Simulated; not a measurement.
Ionisation ladder of gold, from Au LXVII to Au LXXIX. Each ion is in the ground configuration listed by NIST, and IE = E(next ion) - E(this ion), with E = 0 for the bare nucleus. All-electron calculation, scalar-relativistic Kohn-Sham, LDA (Slater exchange, VWN5 correlation), spin-polarised, spherical densities, finite nucleus; open shells are filled with parallel spins first (spin-orbit coupling, left out, can overturn this in heavy ions); Fermi nuclear charge, rms radius 5.4371 fm. Program: a radial shooting solver on a logarithmic mesh with Libxc functionals.

species     configuration  IE, Delta-SCF (eV)  -e(HOMO) (eV)     HOMO  IE, NIST (eV)    kind  error (eV)
Au LXVII     [Ne] 3s2 3p1              7559.6         7497.2    3p up           7910  theory      -350.4
Au LXVIII        [Ne] 3s2              8233.2         8176.7       3s           8210  theory       +23.2
Au LXIX          [Ne] 3s1              8377.1         8320.4    3s up           8360  theory       +17.1
Au LXX               [Ne]             18585.9        18415.8       2p          18040  theory      +545.9
Au LXXI      [He] 2s2 2p5             18942.2        18773.3  2p down          18400  theory      +542.2
Au LXXII     [He] 2s2 2p4             19291.8        19126.9  2p down          18790  theory      +501.8
Au LXXIII    [He] 2s2 2p3             19764.2        19587.3    2p up          19150  theory      +614.2
Au LXXIV     [He] 2s2 2p2               20130        19954.7    2p up          21470  theory     -1339.6
Au LXXV      [He] 2s2 2p1               20490          20318    2p up          21920  theory     -1430.4
Au LXXVI         [He] 2s2               22541          22405       2s          22500  theory       +40.6
Au LXXVII        [He] 2s1               22903          22766    2s up        22868.1  theory       +35.1
Au LXXVIII           [He]               91765          91216       1s        91515.8  theory      +249.1
Au LXXIX              1s1               93308          92756    1s up        93254.6  theory       +53.2

Reference values: NIST Atomic Spectra Database (exp. = measured, semi-emp. = semi-empirical, theory = theoretical value adopted there). The ionisation energy per charge of the ion left behind rises most, in proportion, at Au LXXVIII ([He]), from 297.44 to 1176.5 eV. Open shells are spherical and high-spin; term and fine-structure splittings are not resolved. Spin-orbit splitting is averaged out at the scalar-relativistic level.

Cost: 13 timed runs behind this took 0.03 to 0.12 s of wall time each (median 0.06 s), on one thread (processor not recorded).
